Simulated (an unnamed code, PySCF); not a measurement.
Gas-phase reaction R1 + 2 R2 → P1, each structure at its B3LYP-D3(BJ)/def2-TZVP stationary point, reached from a drawn start (curvature not checked).
R1, AuH3OS (SMILES [OH2]->[Au][SH]) (charge 0, multiplicity 1):
```
atom    x (Å)    y (Å)    z (Å)
----  -------  -------  -------
Au    -0.4474  -0.1729  -0.3025
S     -2.6881  -0.0022  -0.5147
H     -2.8754   0.8468   0.5134
O      1.7655  -0.3866  -0.1493
H      2.2138   0.4622  -0.2529
H      2.0314  -0.7472   0.7058
```
P1, AuH7O3S (SMILES O.O.[OH2]->[Au][SH]) (charge 0, multiplicity 1):
```xyz
12

Au    -1.355     0.110    -0.141
S     -3.354     0.241     0.907
H     -4.119     0.191    -0.200
O      0.611    -0.021    -1.051
H      1.110     0.755    -0.719
H      1.008    -0.838    -0.681
O      1.390     2.371     0.034
H      1.779     2.410     0.915
H      0.488     2.702     0.134
O      1.086    -2.364     0.273
H      0.225    -2.346     0.713
H      1.131    -3.211    -0.185
```
R2: H2O (SMILES O), charge 0, multiplicity 1.

P less R. No zero-point or thermal terms; no spin–orbit coupling. One arrangement of each flexible species, with no search for the lowest. No counterpoise correction.

Programs: the unnamed code with Gaussian orbitals; PySCF for the D3/D4 terms. Each number belongs to the level named beside it. Elements past Kr take the def2 small-core potentials, without spin–orbit coupling.

Problem. One of these levels gives -20.73 kcal/mol for the reaction energy. Which?
A) BLYP-D4/def2-TZVPPD
B) PBE-D4/def2-TZVPPD
C) BHLYP/def2-TZVPPD

Solution. A, BLYP-D4/def2-TZVPPD. The others give -22.58 (PBE-D4/def2-TZVPPD), -18.14 (BHLYP/def2-TZVPPD)
